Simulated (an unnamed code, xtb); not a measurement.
**Relative energy of two isomers of C5H6N4**

We compare X, `C[C@H](C#N)c1ncn[nH]1`, a singlet, with Y, `CCc1nc(C#N)n[nH]1`, a singlet. Both are isolated molecules in the gas phase, relaxed with PBE-D3(BJ)/def2-SVP; the shapes shown needn't be the lowest conformers.

X (Å):

| atom | x (Å) | y (Å) | z (Å) |
| --- | --- | --- | --- |
| C | 2.1878 | 0.1847 | -1.5078 |
| C | 0.6989 | -0.0824 | -1.8173 |
| C | -0.1467 | 1.0867 | -1.5428 |
| C | 0.1846 | -1.2883 | -1.0657 |
| C | -0.0710 | -3.2115 | -0.2429 |
| N | -0.8336 | 2.0017 | -1.2926 |
| N | 0.7653 | -2.4838 | -1.0424 |
| N | -1.1270 | -2.5446 | 0.2298 |
| N | -0.9452 | -1.3193 | -0.3067 |
| H | 2.3210 | 0.4631 | -0.4450 |
| H | 2.7552 | -0.7445 | -1.7017 |
| H | 2.5805 | 0.9994 | -2.1449 |
| H | 0.6004 | -0.3029 | -2.9047 |
| H | 0.0979 | -4.2673 | 0.0044 |
| H | -1.6056 | -0.5598 | -0.1191 |

Y (Å):

```xyz
15

C     2.1493   -1.3514   -2.5590
C     1.9296   -1.3626   -1.0432
C     0.5905   -0.8194   -0.6515
C    -1.4635   -0.3296   -0.5081
C    -2.8610   -0.2552   -0.8112
N    -0.5623   -1.0098   -1.2860
N    -4.0035   -0.2013   -1.0684
N    -0.9421    0.2753    0.5731
N     0.3559   -0.0494    0.4567
H     1.3321   -1.8979   -3.0675
H     2.1559   -0.3167   -2.9553
H     3.1127   -1.8305   -2.8193
H     2.0045   -2.4054   -0.6621
H     2.7221   -0.7888   -0.5178
H     1.0245    0.2827    1.1558
```

**Question.** Estimate E(Y) − E(X) at the level CCSD(T)/def2-SVP + ΔMP2/def2-TZVPP.

**Answer.** Not settled: CCSD(T)/def2-SVP + ΔMP2/def2-TZVPP gives E(Y) − E(X) = +4.74 kJ/mol, but this leans on the basis-set step: CCSD(T) alone gives −1.72 kJ/mol.

How the difference moves with the method:

| level | geometry | E(Y) − E(X) (kJ/mol) | departure from the last row (kJ/mol) | job, with rough time for the two |
| --- | --- | --- | --- | --- |
| GFN2-xTB | GFN2-xTB | −0.91 | −5.65 | optimisation |
| HF/STO-3G | GFN2-xTB | −24.89 | −29.63 | single point, 0.44 s |
| r2SCAN-D4/def2-SVP | GFN2-xTB | −7.50 | −12.23 | single point, 4.6 s |
| PBE-D3(BJ)/def2-SVP | PBE-D3(BJ)/def2-SVP | −8.45 | −13.19 | optimisation, 70 s |
| HF/def2-SVP | PBE-D3(BJ)/def2-SVP | +1.81 | −2.93 | part of the CCSD(T) run |
| MP2/def2-SVP | PBE-D3(BJ)/def2-SVP | −4.39 | −9.13 | part of the CCSD(T) run |
| CCSD(T)/def2-SVP | PBE-D3(BJ)/def2-SVP | −1.72 | −6.46 | single point |
| CCSD(T)/def2-SVP + ΔMP2/def2-TZVPP | PBE-D3(BJ)/def2-SVP | +4.74 |  | single point, 2.2 min |

As drawn, both hold the same kinds of bond in the same numbers.

HF/STO-3G, r2SCAN-D4/def2-SVP, PBE-D3(BJ)/def2-SVP, MP2/def2-SVP put the two in the other order. GFN2-xTB, HF/def2-SVP, CCSD(T)/def2-SVP find them nearly level. The largest departure from CCSD(T)/def2-SVP + ΔMP2/def2-TZVPP is that of HF/STO-3G, 29.63 kJ/mol. The last row adds to CCSD(T) the change of the MP2 difference between the two basis sets, here +6.46 kJ/mol.

With thermal terms from frequencies at re-optimised GFN2-xTB minima (ideal gas, soft modes damped towards free rotors, one conformer each, 298.15 K, 1 atm): on the last row, ΔE + ΔZPE = +5.41, ΔH = +5.62, ΔG = +5.18 kJ/mol.

The correlated steps freeze 9 core orbitals. Mirror images aren't counted in ΔG. Codes used: unnamed code, xtb 6.7.1; the last row on 4 threads of Arm Neoverse V2 on a shared host.

Wall-clock times with 15 atoms in the input: unnamed code (10 runs), 0.22 to 55 s each. They ran on 4 threads of Arm Neoverse V2. The times give a sense of scale. The machines were shared, so the times are rough. The unnamed code was a development build.
